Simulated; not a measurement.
The holmium ion Ho4+, 63 electrons, occupied as [Xe] 4f9 (the NIST ground configuration).

Method: Dirac Kohn-Sham, exchange-only LDA, spin-unpolarised, spherical densities, point nucleus; open shells fill j = l - 1/2 first; computed with a radial shooting solver on a logarithmic mesh with Libxc functionals.

Energy parts (eV):
| part | energy |
|---|---|
| total | -343151.28 |
| kinetic | 377722.93 |
| electron-nucleus | -844855.32 |
| Hartree | 130922.03 |
| exchange | -6940.92 |

Orbitals (lengths in bohr, moments of r in powers of bohr; r(max) is where P^2 peaks):
orbital  occ.  eigenvalue (eV)      <r^2>   <1/r>   r(max)  small-component weight
1s1/2       2        -55436.68  0.0005888   76.02  0.01312                6.27e-02
2s1/2       2        -9312.237   0.009121   18.24  0.07485                1.40e-02
2p1/2       2        -8868.153   0.006587   18.22  0.05626                1.40e-02
2p3/2       4        -8012.321   0.007810   15.88  0.06238                1.29e-02
3s1/2       2        -2121.491    0.06042   6.666   0.2117                4.47e-03
3p1/2       2        -1926.892    0.05598   6.585   0.1991                4.42e-03
3p3/2       4        -1748.271    0.06289   5.987   0.2120                4.10e-03
3d3/2       4        -1413.555    0.04968   5.873   0.1674                3.99e-03
3d5/2       6        -1374.511    0.05160   5.726   0.1710                3.90e-03
4s1/2       2        -461.1129     0.3031   2.799   0.4839                1.45e-03
4p1/2       2        -383.8111     0.3166   2.693   0.4863                1.37e-03
4p3/2       4        -343.2600     0.3544   2.486   0.5137                1.25e-03
4d3/2       4        -215.6649     0.3988   2.271   0.5168                1.08e-03
4d5/2       6        -208.2540     0.4134   2.220   0.5256                1.04e-03
5s1/2       2         -95.5925      1.686   1.094    1.111                3.24e-04
5p1/2       2         -73.2293      2.052  0.9818    1.199                2.67e-04
5p3/2       4         -67.1559      2.315  0.9129    1.274                2.39e-04
4f5/2       6         -54.4829     0.6966   1.728   0.5113                6.73e-04
4f7/2       3         -53.3665     0.7154   1.707   0.5162                6.60e-04
5d3/2       0         -37.1335      4.048  0.6787    1.608                1.36e-04
5d5/2       0         -36.4734      4.186  0.6658    1.638                1.32e-04
6s1/2       0         -32.1597      8.441  0.4709    2.577                7.99e-05
6p1/2       0         -26.1057      10.83  0.4168    2.910                6.56e-05
6p3/2       0         -24.8436      11.86  0.3972    3.060                6.13e-05
5f5/2       0         -15.5767      15.36  0.3398    3.189                4.10e-05
5f7/2       0         -15.5360      15.49  0.3390    3.206                4.12e-05

The highest occupied level is 4f7/2 at -53.366 eV. The density falls to 0.001 e/bohr^3 at r = 3.02 bohr. Summed over all electrons, <r^2> = 30.85 bohr^2, which gives a Langevin (diamagnetic) susceptibility term of -24.4 x 10^-6 cm^3/mol.

Run on one thread of a shared host, so times are rough (Arm Neoverse V2): 0.18 s of CPU time, 0.18 s wall, 15 iterations on 2516 mesh points.
